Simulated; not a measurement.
The same path of BCl2H2N + H4Si (11 atoms, charge 0, multiplicity 1) was run twice with different band settings. Lost on the way: Si7–H11. Made: B1–Si7, N2–H11.

All numbers below come from an electronic-structure code, RKS PBE-D4/6-31G*.

Relaxed end points:

```xyz
11
Properties=species:S:1:pos:R:3
B 0.306 -0.540 0.295
N 0.227 -1.196 1.526
H -0.646 -1.575 1.888
H 1.033 -1.314 2.135
Cl 1.858 0.115 -0.272
Cl -1.153 -0.359 -0.710
Si -1.003 3.080 1.018
H -2.462 2.902 0.729
H -0.801 4.367 1.760
H -0.229 3.112 -0.262
H -0.523 1.945 1.871
```

```xyz
11
Properties=species:S:1:pos:R:3
B 0.043 0.598 0.369
N -0.059 -0.220 1.786
H -1.043 -0.384 2.049
H 0.404 -1.140 1.686
Cl 1.875 0.736 0.083
Cl -0.818 -0.523 -0.839
Si -0.864 2.421 0.532
H -2.324 2.296 0.895
H -0.240 3.265 1.618
H -0.779 3.194 -0.750
H 0.411 0.294 2.547
```

Common settings: movable images 5; climbing image yes; spring 5.0 eV/Å²; optimiser quadratic models (default); start path through a guess of the saddle point; iteration limit 60; end points relaxed.

| run | force threshold |
| --- | --- |
| 1 | 0.05 eV/Å |
| 2 | 0.2 eV/Å |

Problem. What does each run give, and how far can it be trusted?

Solution. Run 1: converged after 26 iterations, highest image 1.952 eV above the first end. Neighbouring images differ by up to 1.9 eV, so the band resolves the path poorly. A vibrational analysis at the climbing image gives one clearly imaginary mode, 1262i cm⁻¹: a first-order saddle point.
Run 2: converged after 19 iterations, highest image 1.958 eV above the first end. The threshold of 0.2 eV/Å is loose, so the images may lie well off the minimum-energy path. Beside the main top the profile has a ripple of under 15 meV (maxima at images 3, 5), which may be a very shallow well or noise. Neighbouring images differ by up to 1.9 eV, so the band resolves the path poorly. The order of the point at the top wasn't checked.
The orbitals stay closed-shell, which can raise the energy where a bond breaks towards radicals; this wasn't checked here.

Wall time of the runs: PBE-D4/6-31G* relaxation (2 runs, 11 atoms), 16 to 17 s each; PBE-D4/6-31G* vibrational analysis, 46 s; PBE-D4/6-31G* path search (2 runs, 11 atoms), 1.8 to 2.2 min each. They ran on 2 threads of Intel Xeon 6975P-C (Granite Rapids). Launch command: `dft run input.yaml --threads 2 --pin off --max-ram 3072MiB --backend cpu --events-out ev --progress --plain --runs-dir out`. This isn't a like-for-like benchmark. The hosts were shared with other jobs. The program was a development build.
